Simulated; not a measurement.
Values are calculated unless marked as measured or tabulated.
Neutral lutetium, configuration [Kr] 4d10 4f14 5s2 5p4 5d1 6s2 7s2 (not the ground configuration). Code: a radial shooting solver on a logarithmic mesh with Libxc functionals. Model: Dirac Kohn-Sham, XLYP, spin-unpolarised, spherical densities, finite nucleus; open shells fill j = l - 1/2 first; Fermi nuclear charge, rms radius 5.37 fm.

Spin-orbit splittings of the eigenvalues, e(l+1/2) - e(l-1/2), with zeta = 2 splitting/(2l+1) and mean radii in bohr:

shell  occ.  splitting (eV)  zeta (eV)  <r> j=l-1/2  <r> j=l+1/2
2p        6            1118      745.4      0.06739      0.07501
3p        6           238.5      159.0       0.2020       0.2162
3d       10           52.08      20.83       0.1898       0.1942
4p        6           54.22      36.15       0.4851       0.5179
4d       10           9.892      3.957       0.5412       0.5527
4f       14           1.546     0.4416       0.6989       0.7116
5p        4           7.451      4.967        1.278        1.376
5d        1          0.6562     0.2625        1.963        2.013
6p        0          0.9165     0.6110        3.556        3.833
6d        0         0.04388    0.01755        7.293        7.437

Run time: the calculation behind this took 0.24 s (wall time) on one thread (processor not recorded).
